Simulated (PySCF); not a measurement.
Ga(SeMe2)Cl3, C2H6Cl3GaSe.
Structure used (PBE0-D3(BJ)/def2-SVP), in Å, numbered top down from 1:
```xyz
13
C2H6Cl3GaSe angstrom
Ga     0.572    0.712   -1.761
Se     0.486    0.695    0.766
C      0.958   -1.172    0.988
C     -1.444    0.551    0.871
H      0.390   -1.768    0.262
H      0.754   -1.478    2.022
H      2.032   -1.246    0.772
H     -1.779   -0.236    0.182
H     -1.740    0.343    1.907
H     -1.839    1.522    0.544
Cl     2.687    0.557   -2.164
Cl    -0.477    2.558   -2.161
Cl    -0.571   -1.088   -2.204
```

Computed with TDDFT CAM-B3LYP/def2-SVPD, vertical, gas phase, core orbitals frozen in the response (PySCF 2.14.0, density-fitted response routines). Relativistic effects, spin–orbit coupling among them, are left out although an element past zinc is present.

Ground-to-excited transition dipoles (e·a0, same axes as the geometry; the sign carries no meaning), for the states with f of 0.002 or more among the lowest 9:

```
state  E (eV)      μx      μy      μz
   S2   6.529   0.029   0.003  -1.246
   S4   6.857   0.217   0.287  -0.317
   S5   6.897   0.217  -0.210   0.021
   S6   7.036  -0.278  -0.519  -0.055
   S7   7.067  -0.518   0.252   0.009
   S8   7.107  -0.001  -0.025  -0.306
   S9   7.416   0.137   0.219   0.239
```

Q: What oscillator strength does each state have?

A: f = (2/3) ΔE |μ|² with ΔE in hartree (27.2114 eV).

```json
{"state": "S2", "|μ|² (au)": "1.553", "|μ| (D)": "3.17", "f": "0.248"}
{"state": "S4", "|μ|² (au)": "0.230", "|μ| (D)": "1.22", "f": "0.039"}
{"state": "S5", "|μ|² (au)": "0.092", "|μ| (D)": "0.77", "f": "0.016"}
{"state": "S6", "|μ|² (au)": "0.350", "|μ| (D)": "1.50", "f": "0.060"}
{"state": "S7", "|μ|² (au)": "0.332", "|μ| (D)": "1.47", "f": "0.058"}
{"state": "S8", "|μ|² (au)": "0.094", "|μ| (D)": "0.78", "f": "0.016"}
{"state": "S9", "|μ|² (au)": "0.124", "|μ| (D)": "0.89", "f": "0.022"}
```

Q: Which bond between heavy atoms lies closest to the direction of the S2 transition dipole?

A: Ga1–Se2, at 1° from it; next Ga1–Cl11 at 78°.

Q: What angle do the transition dipoles of S2 and S5 make?

A: |cos θ| = |μa·μb| / (|μa| |μb|) = 0.05, so θ ≈ 87° (taken between 0 and 90°, since the signs are arbitrary).

Q: How is the summed strength of these states shared among x, y and z?

A: (2/3) Σ ΔE μα² gives 0.079 for x, 0.088 for y and 0.292 for z, 0.459 in all.

Q: What peak molar absorption coefficient would the strongest computed level give as a lone Gaussian band 0.5 eV wide at half height?

A: ε(max) = 2.175×10⁸ f / FWHM, with the width in cm⁻¹. S2: 2.175×10⁸ × 0.2484 / 4033 ≈ 13000 L mol⁻¹ cm⁻¹.

Time: 2.2 min of wall time (with the writing of density and orbital grids); peak memory 1.4 GiB. Hardware: an Arm Neoverse V1 with one thread, shared host with 32 logical CPUs at a one-minute load of 19.
